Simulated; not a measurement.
Cs, 55 electrons, occupied as [Xe] 5d1 (not the ground configuration).

Calculated with a radial shooting solver on a logarithmic mesh with Libxc functionals: scalar-relativistic Kohn-Sham, SCAN, spin-polarised, spherical densities, finite nucleus; open shells are filled with parallel spins first (spin-orbit coupling, left out, can overturn this in heavy ions); meta-GGA in the generalised Kohn-Sham scheme; Fermi nuclear charge, rms radius 4.8041 fm.

Energy parts (eV):
| part | energy |
|---|---|
| total | -211924.08 |
| kinetic | 223281.52 |
| electron-nucleus | -512770.20 |
| Hartree | 82819.33 |
| exchange-correlation | -5254.72 |

Orbitals (lengths in bohr, moments of r in powers of bohr; r(max) is where P^2 peaks; r(90%) holds 90 % of the orbital's charge):
1s down: occ. 1; eigenvalue (eV) -35858.60; r(90%) 0.0470; r(max) 0.01678; <r^2> 0.0009253; <r> 0.02611
1s up: occ. 1; eigenvalue (eV) -35858.60; r(90%) 0.0470; r(max) 0.01678; <r^2> 0.0009253; <r> 0.02611
2s up: occ. 1; eigenvalue (eV) -5643.853; r(90%) 0.173; r(max) 0.09477; <r^2> 0.01482; <r> 0.1121
2s down: occ. 1; eigenvalue (eV) -5643.850; r(90%) 0.173; r(max) 0.09477; <r^2> 0.01482; <r> 0.1121
2p up: occ. 3; eigenvalue (eV) -5058.958; r(90%) 0.160; r(max) 0.07621; <r^2> 0.01177; <r> 0.09821
2p down: occ. 3; eigenvalue (eV) -5058.956; r(90%) 0.160; r(max) 0.07621; <r^2> 0.01177; <r> 0.09821
3s up: occ. 1; eigenvalue (eV) -1181.428; r(90%) 0.438; r(max) 0.2720; <r^2> 0.1017; <r> 0.2983
3s down: occ. 1; eigenvalue (eV) -1181.428; r(90%) 0.438; r(max) 0.2720; <r^2> 0.1017; <r> 0.2983
3p up: occ. 3; eigenvalue (eV) -991.6625; r(90%) 0.445; r(max) 0.2663; <r^2> 0.1020; <r> 0.2966
3p down: occ. 3; eigenvalue (eV) -991.6617; r(90%) 0.445; r(max) 0.2663; <r^2> 0.1020; <r> 0.2966
3d up: occ. 5; eigenvalue (eV) -713.9706; r(90%) 0.429; r(max) 0.2207; <r^2> 0.08842; <r> 0.2736
3d down: occ. 5; eigenvalue (eV) -713.9682; r(90%) 0.429; r(max) 0.2207; <r^2> 0.08842; <r> 0.2736
4s up: occ. 1; eigenvalue (eV) -225.9288; r(90%) 0.999; r(max) 0.6430; <r^2> 0.5450; <r> 0.6951
4s down: occ. 1; eigenvalue (eV) -225.9206; r(90%) 0.999; r(max) 0.6430; <r^2> 0.5450; <r> 0.6951
4p up: occ. 3; eigenvalue (eV) -164.9143; r(90%) 1.08; r(max) 0.6731; <r^2> 0.6222; <r> 0.7396
4p down: occ. 3; eigenvalue (eV) -164.9068; r(90%) 1.08; r(max) 0.6731; <r^2> 0.6222; <r> 0.7396
4d up: occ. 5; eigenvalue (eV) -75.9632; r(90%) 1.27; r(max) 0.7205; <r^2> 0.8168; <r> 0.8373
4d down: occ. 5; eigenvalue (eV) -75.9580; r(90%) 1.27; r(max) 0.7205; <r^2> 0.8168; <r> 0.8373
5s up: occ. 1; eigenvalue (eV) -27.9859; r(90%) 2.54; r(max) 1.549; <r^2> 3.468; <r> 1.753
5s down: occ. 1; eigenvalue (eV) -27.9491; r(90%) 2.54; r(max) 1.549; <r^2> 3.459; <r> 1.751
5p up: occ. 3; eigenvalue (eV) -14.3926; r(90%) 3.09; r(max) 1.780; <r^2> 4.986; <r> 2.090
5p down: occ. 3; eigenvalue (eV) -14.2689; r(90%) 3.06; r(max) 1.775; <r^2> 4.908; <r> 2.076
5d up: occ. 1; eigenvalue (eV) -0.6191; r(90%) 12.3; r(max) 4.051; <r^2> 64.26; <r> 7.045

The highest occupied level is 5d up at -0.619 eV. Spin moment in Bohr magnetons: 1. The density falls to 0.001 e/bohr^3 at r = 4.34 bohr.

The calculation behind this took 0.38 s on one thread (processor not recorded).
